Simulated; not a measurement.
Pt(dmpe)Me2 (C8H22P2Pt) was relaxed with PBE-D4 (def2-SVP) in these states: neutral singlet, neutral triplet. The geometries follow in no particular order.

In the def2 sets Pt takes a core potential; there is no spin–orbit coupling.

A:

```tsv
atom	x (Å)	y (Å)	z (Å)
Pt1	0.079	-0.529	-1.315
P2	-1.329	1.145	-0.482
C3	-0.742	2.902	-0.524
C4	-3.093	1.335	-1.002
C5	-1.507	0.825	1.362
C6	-0.181	0.338	1.956
P7	0.586	-0.997	0.890
C8	-0.086	-2.570	1.581
C9	2.345	-1.026	1.445
H10	-1.435	3.590	0.002
H11	-0.639	3.219	-1.580
H12	0.262	2.962	-0.060
H13	-3.635	2.081	-0.382
H14	-3.593	0.350	-0.928
H15	-3.119	1.652	-2.063
H16	-2.292	0.046	1.467
H17	-1.875	1.736	1.881
H18	-0.303	-0.025	3.000
H19	0.561	1.166	1.985
H20	0.162	-2.700	2.656
H21	-1.185	-2.580	1.444
H22	0.334	-3.414	0.998
H23	2.442	-1.136	2.545
H24	2.855	-1.873	0.945
H25	2.837	-0.089	1.117
C26	0.957	-2.218	-2.246
H27	2.022	-2.362	-1.963
H28	0.921	-2.066	-3.347
H29	0.405	-3.154	-2.015
C30	1.847	0.698	-1.765
H31	1.650	1.148	-2.761
H32	2.738	0.042	-1.819
H33	2.015	1.506	-1.024
```

B:

Cartesian coordinates in Å:
```
Pt -0.7990 0.0715 0.9410
P -0.9123 0.0230 -1.3627
C -1.4800 -1.5629 -2.1195
C -1.8859 1.2793 -2.2958
C 0.8223 0.2318 -2.0476
C 1.8415 -0.4681 -1.1387
P 1.4872 -0.0645 0.6587
C 2.4439 1.4891 0.9428
C 2.4763 -1.3148 1.5826
H -1.4410 -1.5395 -3.2284
H -2.5195 -1.7564 -1.7885
H -0.8480 -2.3902 -1.7411
H -1.7938 1.1548 -3.3944
H -1.5409 2.2904 -2.0037
H -2.9503 1.1854 -2.0030
H 1.0122 1.3266 -2.0728
H 0.8823 -0.1326 -3.0954
H 2.8870 -0.2049 -1.4073
H 1.7503 -1.5721 -1.2298
H 3.5246 1.3662 0.7226
H 2.0229 2.2942 0.3089
H 2.3127 1.7922 2.0005
H 3.5506 -1.2953 1.3066
H 2.3693 -1.1078 2.6659
H 2.0578 -2.3213 1.3861
C -0.6570 0.0532 3.0450
H -0.5415 -1.0001 3.3897
H -1.5709 0.4616 3.5232
H 0.2138 0.6281 3.4330
C -2.8826 0.2369 1.1984
H -3.1135 1.2602 1.5706
H -3.2301 -0.4817 1.9715
H -3.4884 0.0679 0.2817
```

Task: Judge from the bond lengths which geometry belongs to which state (an estimate).

Result: A is the neutral triplet (Pt1–C30 2.198 Å, Pt1–P2 2.340 Å, Pt1–C26 2.119 Å); B is the neutral singlet (Pt1–C30 2.106 Å, Pt1–P2 2.307 Å, Pt1–C26 2.109 Å).

Of two timed runs behind this (PBE-D4/def2-SVP relaxation; inputs of 33 atoms), the shorter took 38 s of wall time and the longer 3 min, on 6 threads of Intel Xeon at 2.7 GHz. Launch command: `dft run in.yaml --threads 6 --pin off --events-out ev --progress --plain --max-ram 7833MiB`. The hosts were shared, and the program was a development build.
